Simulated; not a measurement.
Cr14+, 10 electrons, occupied as [He] 2s2 2p4 3d2 (not the ground configuration). Method: Dirac Kohn-Sham, PBEsol, spin-unpolarised, spherical densities, point nucleus; open shells fill j = l - 1/2 first; computed with a radial shooting solver on a logarithmic mesh with Libxc functionals.

Spin-orbit splittings of the eigenvalues, e(l+1/2) - e(l-1/2), with zeta = 2 splitting/(2l+1) and mean radii in bohr:

shell,occ.,splitting (eV),zeta (eV),<r> j=l-1/2,<r> j=l+1/2
2p,4,9.727,6.485,0.2441,0.2466
3d,2,0.4269,0.1707,0.6327,0.6338

The run behind this needed 0.05 s of wall time on one thread (processor not recorded).
